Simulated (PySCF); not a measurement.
P (SMILES [P+]), charge +1, triplet.

Input for PySCF:
```python
from pyscf import gto, scf, dft

mol = gto.Mole()
mol.atom = '''
    P     0.00000000    0.00000000    0.00000000
'''
mol.basis = 'pcseg-1'
mol.charge = 1
mol.spin = 2
mol.verbose = 4
mol.build()

mf = dft.UKS(mol)
mf.xc = 'blyp'
mf.kernel()
```

What HOMO energy does BLYP/pcseg-1 in PySCF give?

-14.73 eV

Predict the <S^2> from BLYP/pcseg-1.

2.002

Predict the total energy from BLYP/pcseg-1.

-340.873241 Ha

These values belong to the state on which the SCF converged, which isn't shown to be the lowest.
